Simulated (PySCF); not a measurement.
Ranking problems on computed properties.

All species are isolated and taken at one optimised geometry, non-relativistic unless stated. Electronic properties by PySCF.

Dipoles, sizes and rotational constants follow the conformer. The torsions of the flexible species, by atom-mapped SMILES:
- `[CH2:1]=[CH:2][CH2:3]/[C:4](=[CH:5]\[CH3:6])[CH2:7][CH2:8][CH3:9]`: C1–C2–C3–C4 -113°, C2–C3–C4–C5 -94°, C3–C4–C7–C8 85°, C4–C7–C8–C9 180°
- `[O:1]=[S:2]=[N:3][c:4]1[cH:5][cH:6][cH:7][cH:8][cH:9]1`: S2–N3–C4–C5 179°
- `[CH3:1][P:2]([CH3:3])(=[O:4])[c:5]1[cH:6][cH:7][c:8]([F:9])[cH:10][cH:11]1`: C1–P2–C5–C6 56°
- `[OH:1][c:2]1[cH:3][nH:4][c:5]2[cH:6][cH:7][s:8][c:9]12`: H–O1–C2–C3 180°
- `[N:1]#[C:2][SiH:3]([OH:4])[OH:5]`: H–O4–Si3–C2 -95°, H–O5–Si3–C2 -57°
- `[CH2:1]=[CH:2][P@@:3]1(=[O:4])[C:5]([F:6])=[CH:7][C:8]([CH3:9])=[C:10]1[CH3:11]`: C1–C2–P3–O4 0°
- `[SH:1][c:2]1[cH:3][cH:4][cH:5][cH:6][cH:7]1`: H–S1–C2–C3 180°
- `[CH2:1]=[CH:2][SiH2:3][P:4]([SiH3:5])[SiH2:6][S:7][SiH3:8]`: C1–C2–Si3–P4 107°, C2–Si3–P4–Si5 178°, Si3–P4–Si6–S7 66°, P4–Si6–S7–Si8 47°
- `[CH:1]#[C:2][CH2:3]/[CH:4]=[CH:5]\[C:6]([CH3:7])=[CH:8]/[Cl:9]`: C2–C3–C4–C5 -93°, C4–C5–C6–C7 22°

The conformers of `C[C@H]1CC12CCCCC2`, `C[C@@H]1C[C@H]2CC[C@@H](C1)C2` and `C1CCC(C2CC2)CC1` aren't listed.

Task: Rank by HOMO–LUMO gap, lowest first (PBE0/pcSseg-1 at GFN2-xTB geometries).
A. `C=CC/C(=C\C)CCC`
B. `CP(C)(=O)C1=CC=C(F)C=C1`
C. `C[C@H]1CC12CCCCC2`
D. `Oc1c[nH]c2ccsc12`
E. `O=S=Nc1ccccc1`

Result: E (4.33 eV), D (5.30 eV), B (6.65 eV), A (6.85 eV), C (8.76 eV).

Task: Rank by HOMO energy, lowest first (PBE0/pcSseg-1 at GFN2-xTB geometries).
A. `c1(P(=O)(C)C)ccc(F)cc1`
B. `O=S=NC1=CC=CC=C1`
C. `C1CCC(C2CC2)CC1`
D. `N#C[SiH](O)O`
E. `C1[C@@H]2C[C@@H](CC2)C[C@@H]1C`
F. `C=C[P@@]1(=O)C(F)=CC(C)=C1C`
G. `Oc1c[nH]c2ccsc12`

Result: D (-9.64 eV), E (-8.15 eV), C (-7.74 eV), A (-7.56 eV), B (-7.17 eV), F (-6.61 eV), G (-5.55 eV).

Task: By how much do the two ends of that ranking differ?

Result: By 4.09 eV, between `Oc1c[nH]c2ccsc12` and `N#C[SiH](O)O`.

Task: Rank by smallest rotational constant, highest first (GFN2-xTB).
A. `O=S=Nc1ccccc1`
B. `OC1=CNC2=C1SC=C2`
C. `C=C[P@@]1(=O)C(F)=CC(C)=C1C`
D. `C=C[SiH2]P([SiH3])[SiH2]S[SiH3]`
E. `N#C[SiH](O)O`
F. `Sc1ccccc1`

Result: E (2.265 GHz), F (1.246 GHz), B (0.918 GHz), A (0.711 GHz), C (0.636 GHz), D (0.409 GHz).

Task: Rank by dipole moment, lowest first (PBE0/pcSseg-1 at GFN2-xTB geometries).
A. `C=C[P@@]1(=O)C(F)=CC(C)=C1C`
B. `O=S=Nc1ccccc1`
C. `C#CC/C=C\C(C)=C/Cl`
D. `O[SiH](O)C#N`

Result: C (1.60 D), B (2.31 D), D (3.42 D), A (4.73 D).

Time and hardware: 12 timed runs behind this (PBE0/pcSseg-1 NMR shielding; inputs of 8 to 25 atoms) needed 7.7 s to 1.7 min of wall time each (median 45 s), on one thread of various AMD EPYC, Arm Neoverse and Intel Xeon processors (where recorded). Some hosts were shared with other jobs, which can slow a run.
